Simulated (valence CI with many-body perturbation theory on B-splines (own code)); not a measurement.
## No³¹⁺: calculated level list

Calculated by valence CI with perturbative core correlation (CI+MBPT): three valence electrons over a frozen Dirac-Fock core [Xe] 4f14, a basis of 9 s, 9 p, 10 d, 8 f, 5 g, 3 h, 1 i functions for each j, with the one-electron correlation potential Σ1, the two-electron term Σ2, the three-electron term Σ3, Breit, model QED; selected CI, second order for the rest (own B-spline code, finite nucleus).

No measured spectrum was set against this ion. As an estimate, large intervals hold to a few tenths of a per cent, small ones and those within an open d or f shell to about a per cent. Only levels of the ground parity were solved; by the run's estimate the other parity begins above the list, which can be wrong where configurations are misplaced.

Levels 1 to 19 of 19, with energies above the lowest level, (5d3/2^3) J=3/2. "Leading %" is the weight of the configuration and term that name the level; weights of strongly mixed levels are sums over their largest components and can fall short. In the jj column 3d3/2^4 stands for four electrons in 3d with j = 3/2. Lifetimes count E1, E2, E3, M1 and M2 decay at the calculated energies, and are blank where another channel may lead or the interval is too uncertain; long ones can be off by a factor of two.

```tsv
No.	Configuration	Term	J	E (eV)	Leading %	Lifetime	Leading jj
1	5d³	⁴F	3/2	0.000	43		5d3/2^3 (99 %)
2	5d³	⁴F	5/2	19.730	81	10.8 μs	5d3/2^2 5d5/2 (99 %)
3	5d³	⁴P	3/2	21.209	38	13.7 μs	5d3/2^2 5d5/2 (99 %)
4	5d³	²G	7/2	22.619	50	3.17 ms	5d3/2^2 5d5/2 (98 %)
5	5d³	²H	9/2	22.666	48		5d3/2^2 5d5/2 (100 %)
6	5d³	⁴P	1/2	22.690	57	36.0 μs	5d3/2^2 5d5/2 (100 %)
7	5d³	²D	5/2	28.862	46	111 μs	5d3/2^2 5d5/2 (97 %)
8	5d³	⁴F	7/2	41.921	69	6.01 μs	5d3/2 5d5/2^2 (99 %)
9	5d³	⁴F	9/2	43.332	50	10.3 μs	5d3/2 5d5/2^2 (99 %)
10	5d³	⁴P	3/2	44.388	40	5.26 μs	5d3/2 5d5/2^2 (100 %)
11	5d³	²P	1/2	45.177	57	7.92 μs	5d3/2 5d5/2^2 (100 %)
12	5d³	⁴P	5/2	45.393	44	9.60 μs	5d3/2 5d5/2^2 (97 %)
13	5d³	²H	11/2	45.922	100	25.8 μs	5d3/2 5d5/2^2 (100 %)
14	5d³	²D	5/2	47.943	45	16.3 μs	5d3/2 5d5/2^2 (98 %)
15	5d³	²F	7/2	48.068	77	20.2 μs	5d3/2 5d5/2^2 (99 %)
16	5d³	²D	3/2	53.346	81	10.5 μs	5d3/2 5d5/2^2 (97 %)
17	5d³	²G	9/2	65.468	49	5.15 μs	5d5/2^3 (99 %)
18	5d³	²P	3/2	68.821	43	4.91 μs	5d5/2^3 (98 %)
19	5d³	²D	5/2	71.624	59	4.14 μs	5d5/2^3 (98 %)
```

The ionisation energy to 5d² ³F2 of the next ion comes out as 971.61 eV (NIST: 969 ± 4 eV (theoretical)). All 19 levels together are meant to be complete up to 74.490 eV.

Timing: the calculation behind this needed 76 s on one thread of Intel Xeon Platinum 8488C (Sapphire Rapids). The host was shared with other jobs.
